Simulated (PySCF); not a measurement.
# How methods differ on the ionisation energy of Lr⁶⁴⁺

Lr⁶⁴⁺ [Kr] 4d3 (4F) → Lr⁶⁵⁺ [Kr] 4d2 (3F), as a difference of total energies. All numbers are calculated (PySCF 2.14, scalar relativity by spin-free X2C-1e, in an uncontracted even-tempered set (18 s from 10 bohr⁻², ratio 2.5; 14 p from 14 bohr⁻², ratio 2.5; 8 d from 14 bohr⁻², ratio 2.5; 4 f from 57 bohr⁻², ratio 2.7; 3 g from 86 bohr⁻², ratio 2.7)). Correlated levels: outer shells: [Ar] 3d10 frozen; virtual orbitals above 40 to 60 times the deepest correlated orbital energy dropped. The calculations carry no spin-orbit coupling.

```json
{"method": "UHF", "ionisation energy (eV)": "4395.3"}
{"method": "LDA", "ionisation energy (eV)": "4396.6"}
{"method": "PBE", "ionisation energy (eV)": "4396.9"}
{"method": "PBE0", "ionisation energy (eV)": "4396.9"}
{"method": "r2SCAN", "ionisation energy (eV)": "4397.5"}
{"method": "MP2 (outer shells)", "ionisation energy (eV)": "4395.1"}
{"method": "SCS-MP2 (outer shells)", "ionisation energy (eV)": "4395.0"}
```

Spin-orbit coupling is strong in these open shells (close to jj coupling). The scalar numbers leave it out and a first-order estimate fails, so it can dominate the gap to the real levels.

Breit and QED terms and the two-electron picture change are absent.

For comparison: 4448 ± 24 eV (theoretical estimate listed by NIST; NIST Atomic Spectra Database, ionization energies).
